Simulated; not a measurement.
Np+, configuration [Rn] 5f4 6d1 7s1 (the NIST ground configuration). Method: Dirac Kohn-Sham, PBE, spin-unpolarised, spherical densities, finite nucleus; open shells are shared between the two j in proportion to 2j + 1; Fermi nuclear charge, rms radius 5.7436 fm; computed with a radial shooting solver on a logarithmic mesh with Libxc functionals.

Radial electron density D(r) = 4 pi r^2 rho(r):

r (bohr),D(r) (e/bohr)
0.001438,38.37
0.001688,46.38
0.001997,56.10
0.002343,66.56
0.002772,78.69
0.003253,91.06
0.003848,104.4
0.004515,116.7
0.005341,128.4
0.006268,137.3
0.007415,143.3
0.008701,145.2
0.01029,143.0
0.01208,137.9
0.01429,131.5
0.01677,127.4
0.01984,128.5
0.02328,136.6
0.02754,151.5
0.03231,167.5
0.03822,179.0
0.04486,179.1
0.05306,167.5
0.06227,152.7
0.07366,145.8
0.08644,153.8
0.1023,170.0
0.12,175.2
0.142,157.6
0.1666,128.3
0.1971,109.4
0.2312,114.0
0.2735,126.4
0.321,121.1
0.3797,93.20
0.4456,63.43
0.5271,46.01
0.6186,41.10
0.7318,37.02
0.8588,29.53
1.016,21.01
1.192,15.38
1.41,11.74
1.655,8.898
1.958,5.976
2.297,3.647
2.718,2.032
3.189,1.177
3.772,0.6810
4.427,0.3823
5.237,0.1773
6.146,0.06817
7.27,0.01849
8.531,0.003768
10.09,0.0004667

D(r) has 4 maxima, at r = 0.00863, 0.0414, 0.116, 0.287 bohr, and minima at 0.0177, 0.0731, 0.205 bohr, inside which lie 2.07, 10.89, 30.16 electrons.

Timing: the calculation behind this took 0.23 s of wall time on one thread (processor not recorded).
